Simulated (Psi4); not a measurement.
C$_{4}$H$_{5}$ (SMILES C1[C@]2C[C@H]12), doublet, at a GFN2-xTB geometry.

Here is a job for Psi4.
```
memory 2 GB

molecule {
0 2
C     0.03643608    1.13523166    0.30091216
C     0.06332066   -1.14075396    0.27440395
C     0.78434756    0.01305905   -0.32576129
C    -0.65722656   -0.00261496   -0.44203833
H    -0.05911017    1.19718400    1.38170604
H     0.07077611    2.09485536   -0.19578110
H    -0.03043843   -1.23009773    1.35343571
H     0.12017894   -2.08747192   -0.24449230
H    -1.46267287   -0.00400040   -1.13996730
}

set {
  basis 3-21g
  reference uks
}

energy('b3lyp')
print_variables()
```

What number of basis functions does Psi4 1.11 with B3LYP/3-21G give?

46

What dipole moment does B3LYP/3-21G give?

0.97 D

Estimate the nuclear repulsion energy that B3LYP/3-21G returns for this input.

108.5272 Eh

Give the total energy at the level B3LYP/3-21G.

-154.3840 Eh

These values belong to the state on which the SCF converged, which isn't shown to be the lowest.
